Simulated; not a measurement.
Consider the ligand exchange at the Si–O bond: `C[Si@H](O)O[Si@@H](O)F` + `BO` → `BO[SiH](O)F` + `C[SiH](O)O`.

Program: an electronic-structure code. Geometries: PBE0-D4/def2-TZVP. ΔE: electronic, gas phase. CBS: MP2 limit from def2 TZ/QZ plus the TZ coupled-cluster correction, frozen cores. This one scheme is used for every species. Functionals use def2-TZVPP. B3LYP here is the variant with VWN-RPA as its local correlation; programs differ in this. One conformer a species, not always the lowest.

```json
{"level": "B3LYP-D4", "ΔE (kcal/mol)": "9.3"}
{"level": "ωB97X-V", "ΔE (kcal/mol)": "9.0"}
{"level": "ωB97M-V", "ΔE (kcal/mol)": "9.2"}
{"level": "B2PLYP", "ΔE (kcal/mol)": "8.1"}
{"level": "HF/def2-TZVPP", "ΔE (kcal/mol)": "6.7"}
{"level": "SCS-MP2/def2-TZVPP", "ΔE (kcal/mol)": "8.4"}
{"level": "CCSD/def2-TZVPP", "ΔE (kcal/mol)": "8.5"}
{"level": "SCS-MP2/def2-QZVPP", "ΔE (kcal/mol)": "8.2"}
```

**Question.** What does CCSD(T)/CBS give? (An estimate is asked.)

**Answer.** The calculation gave: +8.7 kcal/mol. The listed levels differ from it by 0.6, 0.3, 0.5, -0.6, -2.0, -0.3, -0.2, -0.5 kcal/mol.

Largest T1 diagnostic among the species: 0.014.

In def2-TZVPP, CCSD(T) changes the Hartree–Fock value by +2.2 kcal/mol (the triples alone add +0.4 kcal/mol) and MP2 changes it by +2.0 kcal/mol. The D4 term adds +1.8 kcal/mol with B3LYP and +1.1 kcal/mol with PBE0; it sums over pairs of atoms, weighted by their polarisabilities, and B3LYP, whose exchange is more repulsive, gets the larger term.

CCSD(T)/CBS has its own doubt, a few kJ/mol and more with outer-core shells, so smaller differences from it don't rank the levels.

Wall times of runs on species here (5 to 14 atoms): PBE0-D4/def2-TZVPP single point (4 runs), 0.65 to 10 s each on 2 threads, plus one NVIDIA H100 GPU for one of the runs; PBE0-D4/def2-TZVP vibrational analysis (3 runs), 13 s to 2.1 min each on 2 threads. They ran on AMD EPYC 7R13 or Arm Neoverse V2 (where recorded). Some hosts and some GPUs were shared, and the program was a development build.
